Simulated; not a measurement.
# Nudged elastic band run: BF3H2

Input:

```yaml
crystal:
  periodic: [false, false, false]
  atoms:
    - { symbol: B, position_ang: [-0.0089, 0.417685, 0.025752] }
    - { symbol: F, position_ang: [-0.015484, 0.805152, 1.278457] }
    - { symbol: F, position_ang: [1.128445, 0.26561, -0.607772] }
    - { symbol: F, position_ang: [-1.140367, 0.205698, -0.600978] }
    - { symbol: H, position_ang: [0.085689, -2.272838, 0.675757] }
    - { symbol: H, position_ang: [0.062016, -1.947206, 1.362984] }
basis:
  gaussian: { orbitals: def2-SVP }
hamiltonian:
  xc: pbe0
  dispersion: d4
neb:
  order_check: false
  images: 7
  f_tol: 0.05
  max_iterations: 60
  final_atoms:
    - { symbol: B, position_ang: [-0.00407595, -0.40684907, -0.42940327] }
    - { symbol: F, position_ang: [-0.03463594, -0.09289212, 1.83884551] }
    - { symbol: F, position_ang: [1.13709111, 0.22845834, -0.60466674] }
    - { symbol: F, position_ang: [-1.12366402, 0.25311212, -0.63948644] }
    - { symbol: H, position_ang: [-0.01735155, -1.60121677, -0.26727017] }
    - { symbol: H, position_ang: [0.15403535, -0.9065115, 2.23618112] }
  initial_path:
    images:
      - { positions_ang: [[-0.0089, 0.417685, 0.025752], [-0.015484, 0.805152, 1.278457], [1.128445, 0.26561, -0.607772], [-1.140367, 0.205698, -0.600978], [0.085689, -2.272838, 0.675757], [0.062016, -1.947206, 1.362984]] }
      - { positions_ang: [[-0.00697093, 0.31449839, 0.02081232], [-0.01219547, 0.599176, 1.37779896], [1.13192436, 0.20374917, -0.61910417], [-1.14123122, 0.15688248, -0.6144284], [0.08066285, -2.05811978, 0.62075674], [0.05920942, -1.74208526, 1.34836455]] }
      - { positions_ang: [[-0.00504186, 0.21131178, 0.01587264], [-0.00890695, 0.3932, 1.47714092], [1.13540371, 0.14188833, -0.63043634], [-1.14209544, 0.10806696, -0.62787881], [0.07563669, -1.84340156, 0.56575648], [0.05640285, -1.53696452, 1.33374511]] }
      - { positions_ang: [[-0.00311279, 0.10812517, 0.01093296], [-0.00561842, 0.18722401, 1.57648288], [1.13888307, 0.0800275, -0.64176851], [-1.14295967, 0.05925144, -0.64132921], [0.07061054, -1.62868334, 0.51075622], [0.05359627, -1.33184378, 1.31912566]] }
      - { positions_ang: [[-0.00118371, 0.00493856, 0.00599328], [-0.0023299, -0.01875199, 1.67582484], [1.14236242, 0.01816666, -0.65310068], [-1.14382389, 0.01043593, -0.65477962], [0.06558438, -1.41396512, 0.45575596], [0.05078969, -1.12672304, 1.30450622]] }
      - { positions_ang: [[-0.00190677, -0.09800835, -0.10285586], [-0.01040641, -0.03728702, 1.71658001], [1.1410446, 0.07073958, -0.6409922], [-1.13878392, 0.07110497, -0.65095632], [0.0448504, -1.46077803, 0.27499943], [0.0766011, -1.07167016, 1.53742494]] }
      - { positions_ang: [[-0.00262983, -0.20095525, -0.211705], [-0.01848292, -0.05582206, 1.75733518], [1.13972677, 0.1233125, -0.62888371], [-1.13374396, 0.13177402, -0.64713303], [0.02411642, -1.50759094, 0.09424289], [0.10241252, -1.01661727, 1.77034367]] }
      - { positions_ang: [[-0.00335289, -0.30390216, -0.32055413], [-0.02655943, -0.07435709, 1.79809035], [1.13840894, 0.17588542, -0.61677523], [-1.12870399, 0.19244307, -0.64330974], [0.00338243, -1.55440386, -0.08651364], [0.12822393, -0.96156438, 2.00326239]] }
      - { positions_ang: [[-0.00407595, -0.40684907, -0.42940327], [-0.03463594, -0.09289212, 1.83884551], [1.13709111, 0.22845834, -0.60466674], [-1.12366402, 0.25311212, -0.63948644], [-0.01735155, -1.60121677, -0.26727017], [0.15403535, -0.9065115, 2.23618112]] }
```

Command:

```bash
$ dft run input.yaml --threads 1 --pin off --max-ram 2048MiB --backend cpu --events-out ev --progress --plain --runs-dir out
```

Output, in part (warnings, iteration lines, the closing report on the highest movable image, with atoms numbered from 0):

```
NEB end point (image 0): max|allowed force component| = 1.703e-2 eV/Å (the criterion of neb.relax_end_points is 1.000e-2)
NEB end point (image 8): max|allowed force component| = 2.746e-2 eV/Å (the criterion of neb.relax_end_points is 1.000e-2)
NEB iter   1: max|band force component| = 6.124e0 eV/Å  barrier→ = 3.1596 eV  barrier← = 1.9320 eV  Δτ_max = 0.2000 Å  (214 SCF iters)
NEB iter   2: max|band force component| = 3.912e0 eV/Å  barrier→ = 1.9431 eV  barrier← = 0.7155 eV  Δτ_max = 0.1918 Å  (230 SCF iters)
NEB iter   3: max|band force component| = 1.653e0 eV/Å  barrier→ = 1.7506 eV  barrier← = 0.5230 eV  Δτ_max = 0.1915 Å  (194 SCF iters)
NEB iter   4: max|band force component| = 8.565e-1 eV/Å  barrier→ = 1.7883 eV  barrier← = 0.5607 eV  Δτ_max = 0.0308 Å  (189 SCF iters)
NEB iter   5: max|band force component| = 8.237e-1 eV/Å  barrier→ = 1.7704 eV  barrier← = 0.5428 eV  CI = image 5  Δτ_max = 0.0850 Å  (199 SCF iters)
NEB iter   6: max|band force component| = 8.137e-1 eV/Å  barrier→ = 1.8990 eV  barrier← = 0.6713 eV  CI = image 5  Δτ_max = 0.0273 Å  (187 SCF iters)
NEB iter   7: max|band force component| = 3.294e-1 eV/Å  barrier→ = 1.9068 eV  barrier← = 0.6792 eV  CI = image 5  Δτ_max = 0.0243 Å  (190 SCF iters)
NEB iter   8: max|band force component| = 1.862e-1 eV/Å  barrier→ = 1.9058 eV  barrier← = 0.6782 eV  CI = image 5  Δτ_max = 0.1835 Å  (179 SCF iters)
NEB iter   9: max|band force component| = 1.706e1 eV/Å  barrier→ = 1.9905 eV  barrier← = 0.7629 eV  CI = image 2  Δτ_max = 0.0953 Å  (188 SCF iters)
NEB iter  10: max|band force component| = 8.816e0 eV/Å  barrier→ = 1.8687 eV  barrier← = 0.6410 eV  CI = image 5  Δτ_max = 0.1887 Å  (192 SCF iters)
NEB iter  11: max|band force component| = 7.080e0 eV/Å  barrier→ = 1.9054 eV  barrier← = 0.6778 eV  CI = image 5  Δτ_max = 0.1447 Å  (204 SCF iters)
NEB iter  12: max|band force component| = 2.378e0 eV/Å  barrier→ = 1.9054 eV  barrier← = 0.6777 eV  CI = image 5  Δτ_max = 0.1401 Å  (181 SCF iters)
NEB iter  13: max|band force component| = 1.689e0 eV/Å  barrier→ = 1.9053 eV  barrier← = 0.6777 eV  CI = image 5  Δτ_max = 0.1801 Å  (175 SCF iters)
NEB iter  14: max|band force component| = 2.613e0 eV/Å  barrier→ = 1.9053 eV  barrier← = 0.6777 eV  CI = image 5  Δτ_max = 0.0917 Å  (164 SCF iters)
NEB iter  15: max|band force component| = 8.962e-1 eV/Å  barrier→ = 1.9053 eV  barrier← = 0.6777 eV  CI = image 5  Δτ_max = 0.0786 Å  (162 SCF iters)
NEB iter  16: max|band force component| = 1.416e-1 eV/Å  barrier→ = 1.9053 eV  barrier← = 0.6777 eV  CI = image 5  Δτ_max = 0.0475 Å  (162 SCF iters)
NEB iter  17: max|band force component| = 1.272e-1 eV/Å  barrier→ = 1.9053 eV  barrier← = 0.6777 eV  CI = image 5  Δτ_max = 0.0097 Å  (141 SCF iters)
NEB iter  18: max|band force component| = 4.624e-2 eV/Å  barrier→ = 1.9053 eV  barrier← = 0.6777 eV  CI = image 5  Δτ_max = 0.0000 Å  (293 SCF iters)
Total energy: -8846.17105300 eV, -325.0907900475 hartree
Atom 0 at     0.013753    -0.259658     0.008381 Å, force     0.000008    -0.000057     0.000049 eV/Å
Atom 1 at     0.014352     0.071988     1.577785 Å, force    -0.000001     0.000042     0.000057 eV/Å
Atom 2 at     1.152052     0.145950    -0.531444 Å, force    -0.000032     0.000023    -0.000041 eV/Å
Atom 3 at    -1.144719     0.100164    -0.520885 Å, force     0.000027     0.000023    -0.000040 eV/Å
Atom 4 at     0.041195    -1.561889     0.328507 Å, force    -0.000002     0.000002     0.000013 eV/Å
Atom 5 at     0.034765    -1.022454     1.271856 Å, force    -0.000001    -0.000033    -0.000038 eV/Å
Dipole moment:     0.008432    -0.370815     0.226159 e Å
```

The forces met the threshold. A vibrational analysis at the climbing image gives one clearly imaginary mode, 1168i cm⁻¹: a first-order saddle point. The orbitals stay closed-shell, which can raise the energy where a bond breaks towards radicals; this wasn't checked here.

Final band (atoms are numbered from 1 in the order of the input):

```csv
image,path coordinate (Å),energy (eV),B1–F2 (Å),H5–H6 (Å),B1–H5 (Å)
0,0.00,0.00,1.31,0.76,2.77
1,0.35,0.01,1.31,0.76,2.45
2,0.71,0.09,1.32,0.76,2.14
3,1.06,0.36,1.34,0.77,1.82
4,1.42,1.16,1.42,0.85,1.53
5,1.77,1.91,1.60,1.09,1.34
6,2.22,1.44,1.94,1.53,1.23
7,2.67,1.26,2.17,2.05,1.21
8,3.11,1.23,2.29,2.60,1.21
```

Time of the run: 3.5 min on 1 thread of Arm Neoverse V1 (shared host), peak memory 0.12 GiB.
